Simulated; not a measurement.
`COBC=O` + `[F][GaH][Br]` → `COBBr` + `O=[CH][GaH][F]`  (redistribution)

Isolated molecules relaxed with PBE0-D4/def2-TZVP; ΔE leaves out vibrations. CCSD(T)/CBS adds triple-zeta CCSD(T) − MP2 to the extrapolated MP2 energy (def2 sets, frozen cores). Functionals use def2-TZVPP. B3LYP here is the variant with VWN-RPA as its local correlation; programs differ in this. HSE06 is defined as in plane-wave codes. For Br, Ga outer-core shells are correlated without core-valence functions, which leaves a few kJ/mol of doubt a bond. Scalar relativity is left out up to krypton. Each species was taken in one conformer, which may not be the lowest.

`COBC=O`:

Z-matrix (Å, degrees):
```
C
O 1 1.416
H 1 1.091 2 108.6
H 1 1.091 2 108.6 3 118.2
H 1 1.093 2 111.2 3 -120.9
B 2 1.336 1 122.7 3 121.0
C 6 1.599 2 115.9 1 180.0
H 6 1.199 2 122.2 1 -0.0
O 7 1.209 6 122.6 2 -180.0
H 7 1.117 6 118.2 2 0.0
```

`[F][GaH][Br]`:

```xyz
4

F     0.137   -1.729   -0.138
Ga   -0.185   -0.019    0.000
Br    1.687    1.255    0.081
H    -1.640    0.493    0.057
```

`COBBr`:

Z-matrix (Å, degrees):
```
C
O 1 1.418
H 1 1.091 2 108.6
H 1 1.093 2 111.4 3 120.8
H 1 1.091 2 108.5 3 -118.4
B 2 1.331 1 121.9 3 -120.3
Br 6 1.919 2 118.2 1 180.0
H 6 1.195 2 123.2 1 -0.0
```

`O=[CH][GaH][F]`:

Cartesian coordinates in Å:
```
O -1.452 -1.418 -0.167
C -1.061 -0.306 0.067
Ga 0.913 0.144 -0.089
F 1.250 1.828 0.304
H -1.784 0.485 0.373
H 2.134 -0.733 -0.488
```

```csv
level,ΔE (kcal/mol),difference from CCSD(T)/CBS
B3LYP-D4,15.7,-0.7
HSE06-D4,16.0,-0.4
BHLYP-D4,18.3,1.9
ωB97M-V,16.2,-0.2
B2PLYP,16.3,-0.1
PBE-QIDH,17.0,0.6
revPBE,13.8,-2.6
BLYP,14.3,-2.1
r2SCAN,15.7,-0.7
B3LYP,16.0,-0.4
r2SCAN0,17.0,0.6
HF/def2-TZVPP,21.2,4.8
SCS-MP2/def2-TZVPP,16.5,0.1
CCSD/def2-TZVPP,16.9,0.5
MP2/def2-QZVPP,15.9,-0.5
CCSD/CBS(def2),17.0,0.6
CCSD(T)/CBS,16.4,0
```

Largest T1 diagnostic among the species: 0.016.

From r2SCAN to r2SCAN0 (25 % exact exchange), in def2-TZVPP and without D4, ΔE moves by +1.3 kcal/mol. In def2-TZVPP, CCSD(T) changes the Hartree–Fock value by −5.0 kcal/mol (the triples alone add −0.7 kcal/mol) and MP2 changes it by −5.4 kcal/mol. At CCSD(T), def2-SVP lies +1.3 kcal/mol from the extrapolated value and def2-TZVPP −0.1 kcal/mol.

CCSD(T)/CBS has its own doubt, a few kJ/mol and more with outer-core shells, so smaller differences from it don't rank the levels.

Wall-clock times of runs on species here (4 to 10 atoms): PBE0-D4/def2-TZVPP single point (4 runs), 1.4 to 3.7 s each; HSE06-D4/def2-TZVPP single point, 4.2 s; CCSD(T)/def2-SVP single point (4 runs), 2.5 to 6.5 s each; wB97M-V/def2-TZVPP single point (4 runs), 4.8 to 16 s each; PBE0-D4/def2-TZVP relaxation (4 runs), 11 to 54 s each; PBE0-D4/def2-TZVP vibrational analysis (4 runs), 51 s to 2.7 min each. They ran on 2 threads of Arm Neoverse V1 (where recorded). Some hosts were shared with other jobs. The program was a development build.
